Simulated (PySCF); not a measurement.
Molfile (atoms numbered from 1):
```
C6H8AlF3
     RDKit          3D

 18 18  0  0  0  0  0  0  0  0999 V2000
    2.1287   -1.7735    1.8206 F   0  0  0  0  0  0  0  0  0  0  0  0
    2.4469   -1.3474    0.6165 C   0  0  0  0  0  0  0  0  0  0  0  0
    3.6357   -1.7596    0.2515 F   0  0  0  0  0  0  0  0  0  0  0  0
    1.6435   -0.5865   -0.1249 C   0  0  0  0  0  0  0  0  0  0  0  0
    2.0730   -0.2197   -1.3394 F   0  0  0  0  0  0  0  0  0  0  0  0
    0.2960   -0.0860    0.2609 C   0  0  2  0  0  0  0  0  0  0  0  0
   -0.8017   -0.6810   -0.6548 C   0  0  0  0  0  0  0  0  0  0  0  0
   -2.1819   -0.0833   -0.3367 C   0  0  0  0  0  0  0  0  0  0  0  0
   -1.7051    1.7706    0.1148 Al  0  0  0  0  0  3  0  0  0  0  0  0
    0.2314    1.4599    0.2486 C   0  0  0  0  0  0  0  0  0  0  0  0
    0.1089   -0.4423    1.2881 H   0  0  0  0  0  0  0  0  0  0  0  0
   -0.7866   -1.7811   -0.5699 H   0  0  0  0  0  0  0  0  0  0  0  0
   -0.5254   -0.4510   -1.6992 H   0  0  0  0  0  0  0  0  0  0  0  0
   -2.9126   -0.2573   -1.1415 H   0  0  0  0  0  0  0  0  0  0  0  0
   -2.6072   -0.5681    0.5643 H   0  0  0  0  0  0  0  0  0  0  0  0
   -2.5767    3.0843    0.3185 H   0  0  0  0  0  0  0  0  0  0  0  0
    0.7090    1.8285   -0.6804 H   0  0  0  0  0  0  0  0  0  0  0  0
    0.7982    1.9063    1.0798 H   0  0  0  0  0  0  0  0  0  0  0  0
  1  2  1  0
  2  3  1  0
  2  4  2  3
  4  5  1  0
  4  6  1  0
  6  7  1  0
  7  8  1  0
  8  9  1  0
  9 10  1  0
 10  6  1  0
  6 11  1  1
  7 12  1  0
  7 13  1  0
  8 14  1  0
  8 15  1  0
  9 16  1  0
 10 17  1  0
 10 18  1  0
M  END
```

Geometry: PBE0-D3(BJ)/def2-SVP; GIAO shifts from PySCF, gas phase, non-relativistic, averaged over equivalent atoms.

At HF/pcSseg-1 (217 basis functions, 19 s wall time on 1 thread of an Arm Neoverse V2, shared host):
```csv
atoms,δ (ppm)
F3,-86.9
F1,-106.6
F5,-175.1
C2,154.7
C4,135.6
C6,31.5
C7,28.7
C10,9.7
C8,7.5
Al9,209.5
H16,5.21
H12,1.92
H11,1.78
H13,1.28
H14,0.59
H18,0.33
H17,0.22
H15,-0.12
```

Scale: CFCl3 for $^{19}$F (246.35 ppm); $^{13}$C (190.85 ppm), $^{1}$H (31.69 ppm) vs TMS; $^{27}$Al (516.24 ppm) against AlH4- (reference shieldings calculated alike).

What do these become at PBE0/pcSseg-1?

Results:


```tsv
atoms	δ at PBE0/pcSseg-1	change
F3	-109.9	-23.0
F1	-128.6	-22.0
F5	-204.3	-29.2
C2	160.3	+5.6
C4	138.4	+2.8
C6	39.0	+7.5
C7	32.9	+4.2
C10	14.9	+5.2
C8	13.3	+5.8
Al9	247.7	+38.2
H16	5.84	+0.63
H12	2.10	+0.18
H11	2.09	+0.31
H13	1.45	+0.17
H14	0.93	+0.34
H18	0.62	+0.29
H17	0.40	+0.18
H15	0.09	+0.21
```

δ = σ(ref) − σ, references computed at the same level: $^{19}$F (σref 177.25) vs CFCl3; TMS for $^{13}$C (σref 184.41) and $^{1}$H (σref 31.27); AlH4- for $^{27}$Al (σref 489.28).

The largest change is at Al9 (aluminium bonded to 2 C, H, in a 5-membered ring). Cost: 217 basis functions, 38 s wall time on 1 thread of an Arm Neoverse V2, shared host. The order of the carbon signals is the same at both levels.

Unscaled 19F shifts against computed CFCl3 carry errors that often reach 10 to 50 ppm.
